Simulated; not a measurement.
Values are calculated unless marked as measured or tabulated.
Task: Lr, 103 electrons, occupied as [Rn] 5f14 6d1 7s1.5 7p0.5 (fractional occupations, a model configuration). Level of theory: Dirac Kohn-Sham, PBE, spin-unpolarised, spherical densities, finite nucleus; open shells are shared between the two j in proportion to 2j + 1; Fermi nuclear charge, rms radius 5.95 fm (estimated from 0.836 A^(1/3) + 0.57 fm) (a radial shooting solver on a logarithmic mesh with Libxc functionals). Some entries of the table are withheld. Estimate them.

| orbital | occ. | eigenvalue (hartree) | <1/r> (bohr^-1) | <r> (bohr) |
|---|---|---|---|---|
| 1s1/2 | 2 | -5631.905 | 152.6 | 0.01143 |
| 2s1/2 | 2 | -1100.235 | (1) | 0.04704 |
| 2p1/2 | 2 | (2) | 39.87 | 0.03733 |
| 2p3/2 | 4 | (3) | 26.01 | 0.04918 |
| 3s1/2 | 2 | -287.3228 | 14.21 | 0.1234 |
| 3p1/2 | 2 | -271.7245 | 14.16 | 0.1149 |
| 3p3/2 | 4 | -212.2128 | 10.47 | 0.1361 |
| 3d3/2 | 4 | -187.7200 | (4) | 0.1165 |
| 3d5/2 | 6 | -176.5658 | (5) | 0.1225 |
| 4s1/2 | 2 | -77.79692 | 6.091 | 0.2656 |
| 4p1/2 | 2 | -70.42209 | 5.992 | 0.2620 |
| 4p3/2 | 4 | -54.05427 | 4.732 | 0.3018 |
| 4d3/2 | 4 | -42.45817 | 4.562 | 0.2947 |
| 4d5/2 | 6 | -39.60611 | 4.334 | 0.3059 |
| 4f5/2 | 6 | -24.32734 | (6) | 0.2873 |
| 4f7/2 | 8 | -23.52125 | (7) | 0.2926 |
| 5s1/2 | 2 | -18.19982 | 2.780 | 0.5361 |
| 5p1/2 | 2 | -15.08497 | 2.670 | 0.5500 |
| 5p3/2 | 4 | -10.73890 | 2.182 | 0.6329 |
| 5d3/2 | 4 | -6.18846 | 1.964 | 0.6868 |
| 5d5/2 | 6 | -5.55229 | 1.870 | 0.7146 |
| 6s1/2 | 2 | -2.60600 | 1.154 | 1.177 |
| 6p1/2 | 2 | (8) | 1.028 | 1.304 |
| 6p3/2 | 4 | (9) | 0.8114 | 1.593 |
| 5f5/2 | 6 | -0.50718 | 1.366 | 0.9776 |
| 5f7/2 | 8 | -0.40980 | 1.321 | 1.014 |
| 7s1/2 | 1.5 | -0.21072 | 0.3657 | 3.437 |
| 6d3/2 | 0.4 | -0.08792 | 0.4543 | 2.933 |
| 7p1/2 | 0.166667 | -0.08152 | 0.2679 | 4.670 |
| 6d5/2 | 0.6 | -0.06308 | 0.4039 | 3.321 |
| 7p3/2 | 0.333333 | -0.04827 | 0.2095 | 5.942 |

Result: 
(1) 2s1/2 <1/r> (bohr^-1): 39.72
(2) 2p1/2 eigenvalue (hartree): -1067.252
(3) 2p3/2 eigenvalue (hartree): -816.2515
(4) 3d3/2 <1/r> (bohr^-1): 10.38
(5) 3d5/2 <1/r> (bohr^-1): 9.735
(6) 4f5/2 <1/r> (bohr^-1): 4.103
(7) 4f7/2 <1/r> (bohr^-1): 4.018
(8) 6p1/2 eigenvalue (hartree): -1.65617
(9) 6p3/2 eigenvalue (hartree): -0.98206

Timing: the run behind this needed 0.29 s of wall time on one thread (processor not recorded).
